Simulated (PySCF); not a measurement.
PySCF job for C3H9ClOSi, SMILES COC[Si@H](C)Cl, PBE0/def2-TZVP. The structure is a stationary point at B3LYP-D3(BJ)/def2-SVP. The structure was generated by enumeration; whether it is a known compound was not checked. One conformer was computed; it need not be the lowest.

```python
import numpy as np
from pyscf import gto, scf, dft, lo
from pyscf.data import radii
from pyscf.prop.polarizability import rks as pol

mol = gto.M(
    atom='''
    C     2.84482409   -1.06225004   -0.45979750
    O     1.47393121   -0.76456559   -0.45779368
    C     0.96405491   -0.42774566    0.81235438
    Si   -0.86739180    0.00401171    0.60926828
    C    -1.71820336   -1.29393885   -0.42924864
    Cl   -1.01864612    1.85862248   -0.34206884
    H     3.45306957   -0.20121766   -0.11637552
    H     3.13508819   -1.31022822   -1.49121938
    H     3.07933419   -1.92721077    0.19390618
    H     1.51409051    0.42512847    1.26362699
    H     1.06355568   -1.27519102    1.52825533
    H    -1.47875382    0.15155196    1.95989394
    H    -2.75330272   -1.00956009   -0.67114960
    H    -1.15409888   -1.42788201   -1.36469755
    H    -1.73401686   -2.25800469    0.10567415
    ''',
    basis='def2-TZVP',
    charge=0,
    spin=0,
    max_memory=1600,
    verbose=4,
)
mf = dft.RKS(mol, xc='pbe0').density_fit(auxbasis='def2-universal-jkfit')
mf.grids.level = 3
mf.conv_tol = 1e-10
mf.max_cycle = 100
mf.kernel()
mf.analyze()

# [left out here: the lines that compute and print the populations, bond orders and multipoles]
```

It prints:

```
PySCF version 2.14.0

[INPUT] verbose = 4
[INPUT] num. atoms = 15
[INPUT] num. electrons = 66
[INPUT] charge = 0
[INPUT] spin (= nelec alpha-beta = 2S) = 0
[INPUT] symmetry False subgroup None
[INPUT] Mole.unit = angstrom
[INPUT] Symbol           X                Y                Z      unit          X                Y                Z       unit  Magmom
[INPUT]  1 C      2.844824090000  -1.062250040000  -0.459797500000 AA    5.375938402665  -2.007361651408  -0.868891347760 Bohr   0.0
[INPUT]  2 O      1.473931210000  -0.764565590000  -0.457793680000 AA    2.785326313349  -1.444819569367  -0.865104676757 Bohr   0.0
[INPUT]  3 C      0.964054910000  -0.427745660000   0.812354380000 AA    1.821799748942  -0.808322148371   1.535127294291 Bohr   0.0
[INPUT]  4 Si    -0.867391800000   0.004011710000   0.609268280000 AA   -1.639132944694   0.007581033191   1.151350185585 Bohr   0.0
[INPUT]  5 C     -1.718203360000  -1.293938850000  -0.429248640000 AA   -3.246933776707  -2.445190048435  -0.811162368942 Bohr   0.0
[INPUT]  6 Cl    -1.018646120000   1.858622480000  -0.342068840000 AA   -1.924962184651   3.512287456160  -0.646416423348 Bohr   0.0
[INPUT]  7 H      3.453069570000  -0.201217660000  -0.116375520000 AA    6.525355776370  -0.380246268826  -0.219917860404 Bohr   0.0
[INPUT]  8 H      3.135088190000  -1.310228220000  -1.491219380000 AA    5.924458055458  -2.475972496476  -2.817996219844 Bohr   0.0
[INPUT]  9 H      3.079334190000  -1.927210770000   0.193906180000 AA    5.819098265109  -3.641900539612   0.366429574061 Bohr   0.0
[INPUT] 10 H      1.514090510000   0.425128470000   1.263626990000 AA    2.861216391703   0.803376376055   2.387908934709 Bohr   0.0
[INPUT] 11 H      1.063555680000  -1.275191020000   1.528255330000 AA    2.009828953426  -2.409761784305   2.887984022107 Bohr   0.0
[INPUT] 12 H     -1.478753820000   0.151551960000   1.959893940000 AA   -2.794439725454   0.286391698041   3.703662779795 Bohr   0.0
[INPUT] 13 H     -2.753302720000  -1.009560090000  -0.671149600000 AA   -5.202988078820  -1.907792076391  -1.268288932611 Bohr   0.0
[INPUT] 14 H     -1.154098880000  -1.427882010000  -1.364697550000 AA   -2.180930803867  -2.698305937093  -2.578904612365 Bohr   0.0
[INPUT] 15 H     -1.734016860000  -2.258004690000   0.105674150000 AA   -3.276816960778  -4.267010452083   0.199695201946 Bohr   0.0

nuclear repulsion = 373.671952113961
number of shells = 106
number of NR pGTOs = 382
number of NR cGTOs = 252
basis = def2-TZVP
ecp = {}


[settings echo left out]
init E= -944.574702851381
  HOMO = -0.332852464617593  LUMO = -0.0280682208825715  gap/eV = 8.29360
cycle= 1 E= -944.217392201002  delta_E= 0.357  |g|= 0.62  |ddm|=  2.7
  HOMO = -0.169044168561797  LUMO = 0.036483038056177  gap/eV = 5.59268
cycle= 2 E= -944.137173584441  delta_E= 0.0802  |g|= 0.902  |ddm|= 1.28
  HOMO = -0.290349267112225  LUMO = 0.0307580121784005  gap/eV = 8.73777
cycle= 3 E= -944.29448178216  delta_E= -0.157  |g|= 0.108  |ddm|= 0.854
  HOMO = -0.28085626965751  LUMO = 0.0291208486826504  gap/eV = 8.43491
cycle= 4 E= -944.296391714481  delta_E= -0.00191  |g|= 0.0386  |ddm|= 0.0893
  HOMO = -0.2828800294596  LUMO = 0.0291278888300361  gap/eV = 8.49017
cycle= 5 E= -944.296690276784  delta_E= -0.000299  |g|= 0.0062  |ddm|= 0.0281
  HOMO = -0.282888921550979  LUMO = 0.0295669360417178  gap/eV = 8.50236
cycle= 6 E= -944.296698867107  delta_E= -8.59e-06  |g|= 0.00205  |ddm|= 0.00615
  HOMO = -0.28295471763599  LUMO = 0.0294566526197936  gap/eV = 8.50115
cycle= 7 E= -944.296699770953  delta_E= -9.04e-07  |g|= 0.000369  |ddm|= 0.00189
  HOMO = -0.282920930837473  LUMO = 0.029469797121877  gap/eV = 8.50058
cycle= 8 E= -944.296699800855  delta_E= -2.99e-08  |g|= 0.000129  |ddm|= 0.000352
  HOMO = -0.282927760095333  LUMO = 0.0294727316471365  gap/eV = 8.50085
cycle= 9 E= -944.296699804742  delta_E= -3.89e-09  |g|= 2.64e-05  |ddm|= 0.000111
  HOMO = -0.282926909647353  LUMO = 0.0294719801565542  gap/eV = 8.50081
cycle= 10 E= -944.296699804908  delta_E= -1.66e-10  |g|= 5.09e-06  |ddm|= 2.86e-05
  HOMO = -0.282927145909778  LUMO = 0.0294717751707655  gap/eV = 8.50081
cycle= 11 E= -944.296699804913  delta_E= -5.23e-12  |g|= 2.09e-06  |ddm|= 6.31e-06
  HOMO = -0.282926821628242  LUMO = 0.0294720592446243  gap/eV = 8.50081
Extra cycle  E= -944.296699804913  delta_E= 4.55e-13  |g|= 2.5e-06  |ddm|= 3.41e-06
converged SCF energy = -944.296699804913
**** SCF Summaries ****
Total Energy =                        -944.296699804912578
Nuclear Repulsion Energy =             373.671952113961424
One-electron Energy =                -2044.214676274291378
Two-electron Energy =                  726.246024355417489
Two-electron Coulomb Energy =          803.208504283099842
DFT Exchange-Correlation Energy =      -76.962479927682395
HOMO-LUMO gap [eV] =                     8.500806539647558
**** MO energy ****
MO #1   energy= -101.683884639801  occ= 2
MO #2   energy= -66.2690929262395  occ= 2
MO #3   energy= -19.2219765360866  occ= 2
[...]
pop of  3 Si 2s           1.99973
pop of  3 Si 3s           1.01622
pop of  3 Si 4s           0.00470
pop of  3 Si 5s           0.00021
pop of  3 Si 2px          1.99989
pop of  3 Si 2py          1.99988
pop of  3 Si 2pz          1.99989
pop of  3 Si 3px          0.71448
pop of  3 Si 3py          0.57668
pop of  3 Si 3pz          0.75944
pop of  3 Si 4px          0.00895
pop of  3 Si 4py          0.01083
pop of  3 Si 4pz          0.00909
pop of  3 Si 5px          0.00096
pop of  3 Si 5py          0.00069
pop of  3 Si 5pz          0.00055
pop of  3 Si 6px          0.00008
pop of  3 Si 6py          0.00004
pop of  3 Si 6pz          0.00005
pop of  3 Si 3dxy         0.00730
pop of  3 Si 3dyz         0.00880
pop of  3 Si 3dz^2        0.00947
pop of  3 Si 3dxz         0.00537
pop of  3 Si 3dx2-y2      0.00766
pop of  3 Si 4dxy         0.00171
pop of  3 Si 4dyz         0.00177
pop of  3 Si 4dz^2        0.00211
pop of  3 Si 4dxz         0.00214
pop of  3 Si 4dx2-y2      0.00281
pop of  3 Si 4f-3         0.00065
pop of  3 Si 4f-2         0.00063
pop of  3 Si 4f-1         0.00045
pop of  3 Si 4f+0         0.00062
pop of  3 Si 4f+1         0.00070
pop of  3 Si 4f+2         0.00082
pop of  3 Si 4f+3         0.00074
pop of  4 C 1s            1.99990
pop of  4 C 2s            1.08393
pop of  4 C 3s            0.00169
pop of  4 C 4s            0.00286
pop of  4 C 5s            0.00018
pop of  4 C 2px           1.15788
pop of  4 C 2py           1.17191
pop of  4 C 2pz           1.17335
pop of  4 C 3px           0.00202
pop of  4 C 3py           0.00169
pop of  4 C 3pz           0.00185
pop of  4 C 4px           0.00064
pop of  4 C 4py           0.00049
pop of  4 C 4pz           0.00051
pop of  4 C 3dxy          0.00086
pop of  4 C 3dyz          0.00143
pop of  4 C 3dz^2         0.00057
pop of  4 C 3dxz          0.00108
pop of  4 C 3dx2-y2       0.00073
pop of  4 C 4dxy          0.00017
pop of  4 C 4dyz          0.00019
pop of  4 C 4dz^2         0.00038
pop of  4 C 4dxz          0.00024
pop of  4 C 4dx2-y2       0.00043
pop of  4 C 4f-3          0.00031
pop of  4 C 4f-2          0.00029
pop of  4 C 4f-1          0.00005
pop of  4 C 4f+0          0.00018
pop of  4 C 4f+1          0.00053
pop of  4 C 4f+2          0.00077
pop of  4 C 4f+3          0.00018
pop of  5 Cl 1s           1.99999
pop of  5 Cl 2s           1.99975
pop of  5 Cl 3s           1.86443
pop of  5 Cl 4s           0.00110
pop of  5 Cl 5s           0.00017
pop of  5 Cl 2px          1.99994
pop of  5 Cl 2py          1.99992
pop of  5 Cl 2pz          1.99994
pop of  5 Cl 3px          1.93334
pop of  5 Cl 3py          1.64048
pop of  5 Cl 3pz          1.85749
pop of  5 Cl 4px          0.00172
pop of  5 Cl 4py          0.00177
pop of  5 Cl 4pz          0.00178
pop of  5 Cl 5px          0.00017
pop of  5 Cl 5py          0.00038
pop of  5 Cl 5pz          0.00024
pop of  5 Cl 6px          0.00012
pop of  5 Cl 6py          0.00011
pop of  5 Cl 6pz          0.00012
pop of  5 Cl 3dxy         0.00250
pop of  5 Cl 3dyz         0.00665
pop of  5 Cl 3dz^2        0.00196
pop of  5 Cl 3dxz         0.00084
pop of  5 Cl 3dx2-y2      0.00575
pop of  5 Cl 4dxy         0.00026
pop of  5 Cl 4dyz         0.00037
pop of  5 Cl 4dz^2        0.00018
pop of  5 Cl 4dxz         0.00010
pop of  5 Cl 4dx2-y2      0.00027
pop of  5 Cl 4f-3         0.00030
pop of  5 Cl 4f-2         0.00014
pop of  5 Cl 4f-1         0.00023
pop of  5 Cl 4f+0         0.00019
pop of  5 Cl 4f+1         0.00001
pop of  5 Cl 4f+2         0.00045
pop of  5 Cl 4f+3         0.00019
pop of  6 H 1s            0.89509
pop of  6 H 2s            0.00442
pop of  6 H 3s            0.00238
pop of  6 H 2px           0.00035
pop of  6 H 2py           0.00066
pop of  6 H 2pz           0.00014
pop of  7 H 1s            0.86404
pop of  7 H 2s            0.00538
pop of  7 H 3s            0.00249
pop of  7 H 2px           0.00011
pop of  7 H 2py           0.00010
pop of  7 H 2pz           0.00077
pop of  8 H 1s            0.89805
pop of  8 H 2s            0.00437
pop of  8 H 3s            0.00235
pop of  8 H 2px           0.00017
pop of  8 H 2py           0.00061
pop of  8 H 2pz           0.00037
pop of  9 H 1s            0.88607
pop of  9 H 2s            0.00449
pop of  9 H 3s            0.00244
pop of  9 H 2px           0.00038
pop of  9 H 2py           0.00055
pop of  9 H 2pz           0.00021
pop of  10 H 1s           0.89271
pop of  10 H 2s           0.00407
pop of  10 H 3s           0.00233
pop of  10 H 2px          0.00019
pop of  10 H 2py          0.00062
pop of  10 H 2pz          0.00039
pop of  11 H 1s           1.09806
pop of  11 H 2s           0.00373
pop of  11 H 3s           0.00092
pop of  11 H 2px          0.00077
pop of  11 H 2py          0.00024
pop of  11 H 2pz          0.00315
pop of  12 H 1s           0.85458
pop of  12 H 2s           0.00413
pop of  12 H 3s           0.00221
pop of  12 H 2px          0.00058
pop of  12 H 2py          0.00009
pop of  12 H 2pz          0.00009
pop of  13 H 1s           0.84607
pop of  13 H 2s           0.00465
pop of  13 H 3s           0.00241
pop of  13 H 2px          0.00022
pop of  13 H 2py          0.00007
pop of  13 H 2pz          0.00050
pop of  14 H 1s           0.85863
pop of  14 H 2s           0.00362
pop of  14 H 3s           0.00208
pop of  14 H 2px          0.00004
pop of  14 H 2py          0.00059
pop of  14 H 2pz          0.00019
 [note: PySCF takes these on meta-Lowdin orbitals]
 ** Mulliken atomic charges  **
charge of    0C =     -0.11942
charge of    1O =     -0.38512
charge of    2C =     -0.24481
charge of    3Si =      0.84391
charge of    4C =     -0.60730
charge of    5Cl =     -0.32335
charge of    6H =      0.09697
charge of    7H =      0.12712
charge of    8H =      0.09409
charge of    9H =      0.10584
charge of   10H =      0.09968
charge of   11H =     -0.10686
charge of   12H =      0.13832
charge of   13H =      0.14609
charge of   14H =      0.13485
Dipole moment(X, Y, Z, Debye):  1.08490, -1.99703,  1.02692
Mulliken charges [-0.2193 -0.2706 -0.1707  0.4435 -0.493  -0.2764  0.1119  0.136   0.1068
  0.1125  0.1024 -0.0298  0.1489  0.1616  0.1362] spin [0. 0. 0. 0. 0. 0. 0. 0. 0. 0. 0. 0. 0. 0. 0.]
lowdin charges [-0.3712  0.138  -0.4617  0.0042 -0.4556  0.1873  0.1041  0.1151  0.1022
  0.1274  0.1255 -0.0267  0.1346  0.141   0.1357] spin [0. 0. 0. 0. 0. 0. 0. 0. 0. 0. 0. 0. 0. 0. 0.]
meta_lowdin charges [-0.1194 -0.3851 -0.2448  0.8439 -0.6073 -0.3234  0.097   0.1271  0.0941
  0.1058  0.0997 -0.1069  0.1383  0.1461  0.1349] spin [0. 0. 0. 0. 0. 0. 0. 0. 0. 0. 0. 0. 0. 0. 0.]
IAO charges [-0.1991 -0.3907 -0.3461  0.9929 -0.7434 -0.3409  0.1235  0.1578  0.1205
  0.133   0.1259 -0.1384  0.1671  0.175   0.1627] spin [0. 0. 0. 0. 0. 0. 0. 0. 0. 0. 0. 0. 0. 0. 0.]
bond order C1-O2: Mayer 0.999, Wiberg (Lowdin) 1.533
bond order C1-C3: Mayer 0.019, Wiberg (Lowdin) 0.212
bond order O2-C3: Mayer 0.963, Wiberg (Lowdin) 1.492
bond order O2-Si4: Mayer 0.022, Wiberg (Lowdin) 0.133
bond order C3-Si4: Mayer 0.972, Wiberg (Lowdin) 1.109
bond order Si4-C5: Mayer 1.024, Wiberg (Lowdin) 1.233
bond order Si4-Cl6: Mayer 1.117, Wiberg (Lowdin) 1.742
bond order C1-H7: Mayer 0.968, Wiberg (Lowdin) 0.933
bond order C1-H8: Mayer 0.968, Wiberg (Lowdin) 0.935
bond order C1-H9: Mayer 0.967, Wiberg (Lowdin) 0.934
bond order C3-H10: Mayer 0.933, Wiberg (Lowdin) 0.872
bond order C3-H11: Mayer 0.926, Wiberg (Lowdin) 0.869
bond order Si4-H12: Mayer 0.941, Wiberg (Lowdin) 0.899
bond order C5-H13: Mayer 0.946, Wiberg (Lowdin) 0.900
bond order C5-H14: Mayer 0.939, Wiberg (Lowdin) 0.892
bond order C5-H15: Mayer 0.939, Wiberg (Lowdin) 0.894
dipole / D [ 1.0849 -1.997   1.0269] traceless quadrupole (Buckingham) / D A [[ 5.3253  1.5451  0.5302]
 [ 1.5451 -3.9369 -0.207 ]
 [ 0.5302 -0.207  -1.3884]]
ESP charges [-0.487  -0.0869 -0.1837  0.4278 -0.6057 -0.2015  0.167   0.1865  0.1547
  0.0932  0.1135 -0.0925  0.18    0.1555  0.1791]
Isotropic polarizability 79.023298554
Polarizability anisotropy 10.7534738738
```

The run converged.
